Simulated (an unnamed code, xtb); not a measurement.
Ranking isomers of C4H3Cl3

4 gas-phase structures of C4H3Cl3, from a drawn sample of its isomers (lower ones may exist). Each was relaxed with GFN2-xTB:

A. `ClC1=C(Cl)[C@H](Cl)C1`, a singlet
B. `ClCC#CC(Cl)Cl`, a singlet
C. `C#CCC(Cl)(Cl)Cl`, a singlet
D. `CC#CC(Cl)(Cl)Cl`, a singlet

Q: Which do you expect lowest at r2SCAN-D4/def2-SVP, and how would the others follow?

A: Calculated order at r2SCAN-D4/def2-SVP: A (0.0), D (95.4), B (99.2), C (101.6) kJ/mol. Less than 1 kcal/mol parts D and B; B and C, so the order within those pairs means little.

Energies above the lowest of each column, in kJ/mol; the last columns are at B3LYP-D3(BJ)/def2-SVP geometries and were run for some of them only (a dash: not run or not comparable):

| structure | GFN2-xTB | HF/STO-3G | r2SCAN-D4/def2-SVP | B3LYP-D3(BJ)/def2-SVP | CCSD(T)/def2-SVP + ΔMP2/def2-TZVPP |
| --- | --- | --- | --- | --- | --- |
| A | 0.0 | 0.0 | 0.0 | 0.0 | 0.0 |
| D | 64.5 | 108.6 | 95.4 | 83.2 | 86.1 |
| B | 79.9 | 86.9 | 99.2 | 80.4 | 76.7 |
| C | 89.5 | 126.8 | 101.6 | – | – |

Every level run on A puts it lowest or level with the lowest. CCSD(T)/def2-SVP + ΔMP2/def2-TZVPP orders those it was run on as A (0.0), B (76.7), D (86.1) kJ/mol. Frequencies (GFN2-xTB) were run for A, B, D alone. ΔMP2 is the change of the MP2 energy from the smaller to the larger basis.

Over these structures GFN2-xTB departs from r2SCAN-D4/def2-SVP by 9.5 kJ/mol on average once a common shift is removed. The r2SCAN-D4/def2-SVP energy: about 3.1 s on a shared host (unnamed code, xtb 6.7.1).

Hardware for the timed runs behind this: 2 threads of Arm Neoverse V1. The machines were shared with other jobs.
